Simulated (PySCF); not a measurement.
This PySCF input asks for the NMR shieldings of SMILES CC(C)P(C)CP(C)C, C7H18P2; the geometry comes from PBE0-D3(BJ)/def2-SVP.

```python
import basis_set_exchange as bse
import numpy as np
from pyscf import gto, dft
from pyscf.prop import nmr

atoms = """
C    -3.214045   -0.797397   -0.532601
C    -1.869977   -0.077780   -0.488185
C    -1.939828    1.157616    0.403005
P    -0.538444   -1.245396    0.122255
C    -0.514777   -2.480085   -1.253041
C     0.979867   -0.279012   -0.350167
P     2.536754   -1.227675    0.021947
C     3.781209    0.052586   -0.459539
C     2.575357   -1.033384    1.857738
H    -4.010153   -0.108424   -0.858121
H    -3.208760   -1.648410   -1.230009
H    -3.490753   -1.178230    0.464396
H    -1.595489    0.232265   -1.514271
H    -1.000348    1.730347    0.396854
H    -2.154976    0.877277    1.447056
H    -2.741421    1.834918    0.065672
H     0.426070   -3.047647   -1.191402
H    -0.574957   -2.002300   -2.245541
H    -1.346619   -3.190849   -1.143819
H     0.984451    0.675806    0.203685
H     0.966822   -0.045018   -1.430081
H     3.777865    0.174150   -1.553448
H     3.581347    1.031135    0.008042
H     4.786672   -0.284575   -0.163652
H     3.508042   -1.464931    2.251739
H     1.731562   -1.589438    2.293239
H     2.506665    0.021587    2.172035
"""
names = dict.fromkeys(["C", "P", "H"], "pcSseg-1")
basis = {el: gto.basis.parse(bse.get_basis(n, elements=[el], fmt="nwchem")) for el, n in names.items()}
mol = gto.M(atom=atoms, basis=basis, charge=0, verbose=0)
mf = dft.RKS(mol, xc="PBE")
mf.grids.level = 2
mf.grids.alignment = dft.numint.BLKSIZE   # the property module wants whole blocks of grid points
mf.conv_tol = 1e-9
mf.kernel()

calc = nmr.RKS(mf)   # GIAO
sigma = calc.kernel()   # uncoupled for a functional without exact exchange
for i, s in enumerate(sigma):   # ppm
    w = np.linalg.eigvalsh((s + s.T) / 2)
    print("%2d %-2s iso %8.1f  s11 %8.1f  s22 %8.1f  s33 %8.1f" % (i, mol.atom_pure_symbol(i), w.mean(), *w))
```

Question: What does it print?

Answer: 
```
 0 C  iso    158.6  s11    145.0  s22    149.4  s33    181.5
 1 C  iso    139.7  s11    121.3  s22    142.0  s33    155.8
 2 C  iso    158.6  s11    144.9  s22    149.9  s33    181.1
 3 P  iso    339.8  s11    301.7  s22    324.5  s33    393.2
 4 C  iso    164.5  s11    150.4  s22    159.3  s33    183.8
 5 C  iso    139.2  s11    121.4  s22    142.5  s33    153.8
 6 P  iso    367.4  s11    342.3  s22    371.2  s33    388.6
 7 C  iso    159.7  s11    145.9  s22    151.6  s33    181.5
 8 C  iso    161.2  s11    145.2  s22    157.2  s33    181.2
 9 H  iso     30.1  s11     25.7  s22     27.2  s33     37.3
10 H  iso     30.0  s11     24.1  s22     30.1  s33     35.7
11 H  iso     30.4  s11     26.9  s22     28.4  s33     36.1
12 H  iso     30.1  s11     27.9  s22     29.4  s33     33.1
13 H  iso     29.8  s11     23.7  s22     30.8  s33     35.1
14 H  iso     30.4  s11     27.0  s22     28.5  s33     35.8
15 H  iso     30.1  s11     25.7  s22     27.3  s33     37.3
16 H  iso     29.5  s11     23.8  s22     29.4  s33     35.5
17 H  iso     30.7  s11     27.4  s22     28.2  s33     36.4
18 H  iso     30.1  s11     25.4  s22     27.9  s33     36.9
19 H  iso     29.8  s11     24.7  s22     32.0  s33     32.8
20 H  iso     30.1  s11     25.6  s22     31.4  s33     33.3
21 H  iso     30.1  s11     25.8  s22     27.6  s33     37.0
22 H  iso     30.4  s11     26.8  s22     28.8  s33     35.7
23 H  iso     30.0  s11     25.7  s22     26.8  s33     37.6
24 H  iso     30.2  s11     26.0  s22     27.0  s33     37.7
25 H  iso     29.5  s11     24.2  s22     29.2  s33     35.1
26 H  iso     30.7  s11     27.5  s22     28.7  s33     36.0
```

These numbers come from an equivalent density-fitted implementation of the same equations, which agrees with the script to about 0.01 ppm for H and up to a few tenths of a ppm for heavy atoms, so last digits may differ.

Size and cost of the density-fitted run: 257 basis functions, 90 s wall time on 1 thread of an Arm Neoverse V1, shared host; peak memory 1 GiB.
